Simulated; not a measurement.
A set of 12 reactions (ligand exchange), with CCSD(T)/CBS values in kJ/mol:

```json
{"reaction": "`O[SiH2][SiH](S)Cl` + H–F → `O[SiH2][SiH](F)Cl` + H₂S", "ΔE": "-65.6"}
{"reaction": "`BOB(N)Cl` + `O[SiH3]` → `BO[SiH3]` + `NB(O)Cl`", "ΔE": "-18.7"}
{"reaction": "`CO[Si](S)(Cl)Cl` + H–F → `CO[Si](F)(Cl)Cl` + H₂S", "ΔE": "-84.5"}
{"reaction": "`[AlH2][O][SnH2][SiH3]` + `N[SiH3]` → `[SiH3][NH][SnH2][SiH3]` + `[OH][AlH2]`", "ΔE": "23.1"}
{"reaction": "`[OH][Mo]([F])([F])([F])=[S]` + HCl → `[F][Mo]([F])([F])(=[S])[Cl]` + H₂O", "ΔE": "-23.0"}
{"reaction": "`C[S][AlH][GeH3]` + `[OH][InH2]` → `C[S][AlH][O][InH2]` + GeH₄", "ΔE": "-121.5"}
{"reaction": "`[SiH3]C[O][AlH][SiH3]` + `CC(C)S` → `CC(C)S[SiH3]` + `[AlH2][O]C[SiH3]`", "ΔE": "-47.9"}
{"reaction": "`C[Si](O)(O)[SiH3]` + HBr → `O[Si](O)([SiH3])Br` + CH₄", "ΔE": "-118.8"}
{"reaction": "`C[Si]([AlH2])([SiH3])Cl` + `ClB[SeH]` → `[SiH3][Se]BCl` + `C[SiH]([AlH2])Cl`", "ΔE": "-51.3"}
{"reaction": "`[CH3][Al]1[CH2][S]1` + HBr → `[Br][Al]1[CH2][S]1` + CH₄", "ΔE": "-152.7"}
{"reaction": "`[F][SnH2][F]` + CH₃OH → `C[O][SnH2][F]` + H–F", "ΔE": "28.7"}
{"reaction": "`O[SiH](O)S` + `C[SiH](O)O` → `C[SiH](O)O[SiH](O)O` + H₂S", "ΔE": "-79.8"}
```

Isolated molecules relaxed with PBE0-D4/def2-TZVP; ΔE leaves out vibrations. CCSD(T)/CBS is the MP2 limit (def2-TZVPP, def2-QZVPP) plus CCSD(T) − MP2 in def2-TZVPP, frozen cores. This one scheme is used for every species. Functionals use def2-TZVPP. B3LYP here is the variant with VWN-RPA as its local correlation; programs differ in this. def2 core potentials past Kr. For Br, Ge, In, Mo, Se, Sn outer-core shells are correlated without core-valence functions, which leaves a few kJ/mol of doubt a bond. Scalar relativity is left out up to krypton. One conformer a species, not always the lowest.

Task: Give the mean, mean absolute and largest difference (level minus CCSD(T)/CBS, kJ/mol) for: PBE-D4, PBE0-D4, B2PLYP, PBE, r2SCAN, PBE0, B3LYP, SCS-MP2/def2-TZVPP, CCSD/def2-TZVPP, HF/def2-QZVPP, MP2/def2-QZVPP, HF/CBS(def2), MP2/CBS(def2), CCSD/CBS(def2). (Best estimate.)

Result: the program gave:
```json
{"level": "PBE-D4", "mean": "9.3", "mean absolute": "9.5", "largest": "23.0"}
{"level": "PBE0-D4", "mean": "6.1", "mean absolute": "6.4", "largest": "15.3"}
{"level": "B2PLYP", "mean": "-1.0", "mean absolute": "4.4", "largest": "-11.2"}
{"level": "PBE", "mean": "9.3", "mean absolute": "9.6", "largest": "23.1"}
{"level": "r2SCAN", "mean": "2.3", "mean absolute": "5.1", "largest": "11.6"}
{"level": "PBE0", "mean": "6.0", "mean absolute": "6.3", "largest": "15.3"}
{"level": "B3LYP", "mean": "1.3", "mean absolute": "7.1", "largest": "-16.6"}
{"level": "SCS-MP2/def2-TZVPP", "mean": "-3.8", "mean absolute": "4.3", "largest": "-12.7"}
{"level": "CCSD/def2-TZVPP", "mean": "-0.7", "mean absolute": "4.5", "largest": "-10.6"}
{"level": "HF/def2-QZVPP", "mean": "-8.5", "mean absolute": "15.8", "largest": "-35.0"}
{"level": "MP2/def2-QZVPP", "mean": "-3.7", "mean absolute": "5.6", "largest": "-14.0"}
{"level": "HF/CBS(def2)", "mean": "-8.6", "mean absolute": "15.9", "largest": "-35.3"}
{"level": "MP2/CBS(def2)", "mean": "-3.5", "mean absolute": "6.8", "largest": "-16.3"}
{"level": "CCSD/CBS(def2)", "mean": "-1.0", "mean absolute": "2.1", "largest": "-5.3"}
```

The largest T1 diagnostic in the set is 0.024, for `[OH][Mo]([F])([F])([F])=[S]` (customary mark 0.02).

CCSD(T)/CBS is a level of theory with its own doubt, and the functionals carry their triple-zeta basis error, so these figures describe this set and don't rank the functionals.

Wall-clock times of runs on species here (2 to 15 atoms): PBE-D4/def2-TZVPP single point (42 runs), 0.2 to 4.8 s each on 2 to 4 threads, plus one NVIDIA H100 GPU for 4 of the runs; PBE0-D4/def2-TZVPP single point (42 runs), 0.15 to 6.5 s each on 2 to 4 threads, plus one NVIDIA H100 GPU for 4 of the runs; CCSD(T)/def2-QZVPP single point (11 runs), 0.75 to 87 s each on 2 to 4 threads, plus one NVIDIA H100 GPU for one of the runs; PBE0-D4/def2-TZVP relaxation (42 runs), 0.6 s to 5.1 min each on 2 to 4 threads, plus one NVIDIA H100 GPU for 5 of the runs; CCSD(T)/def2-TZVPP single point (42 runs), 0.25 s to 18 min each on 2 to 4 threads, plus one NVIDIA H100 GPU for 5 of the runs; PBE0-D4/def2-TZVP vibrational analysis (31 runs), 0.8 s to 3.6 min each on 2 to 4 threads, plus one NVIDIA H100 GPU for one of the runs. They ran on various AMD EPYC, Arm Neoverse and Intel Xeon processors (where recorded). Some hosts and some GPUs were shared, so the times are rough. The program was a development build.
